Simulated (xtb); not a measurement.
xtb input:

```bash
xtb mol.xyz --gfn 1 --sp --chrg 1 --uhf 0
```
mol.xyz:
```
4

C     -0.59117901     0.04682750     0.01488081
F      0.63603258    -0.05038036    -0.01600984
H     -1.16567067    -0.88634511     0.02648339
H     -1.01154853     1.05880341     0.02832029
```

**Question.** What final total energy does it print?

**Answer.** -7.69132 Eh (GFN1-xTB).
